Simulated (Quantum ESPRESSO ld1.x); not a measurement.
Species: Cf LXXXIX. Configuration: [Ne]. Calculated with ld1.x of Quantum ESPRESSO 7.5: scalar-relativistic Kohn-Sham, revPBE, spin-unpolarised, spherical densities, point nucleus.

Normalised radial functions P(r) = r R(r), r in bohr:

r              3p
0.001484   0.0565
0.002044   0.0931
0.002815   0.1524
0.003845   0.2442
0.005295   0.3903
0.007292   0.6094
0.01004    0.9177
0.01383    1.3081
0.01904    1.7127
0.02623    1.9549
0.03583    1.7472
0.04934    0.7788
0.06795   -0.9216
0.09358   -2.6022
0.1289    -3.0816
0.1775    -2.0552
0.2444    -0.7226
0.3339    -0.1190

3p (empty): eigenvalue -13016.9 eV, 1 radial node at r = 0.0578 bohr, <r> = 0.127 bohr, 90 % of the charge inside 0.188 bohr.

The calculation behind this took 0.68 s (wall time) on one thread of Intel Xeon at 2.6 GHz. The host was shared with other jobs, which can slow a run.
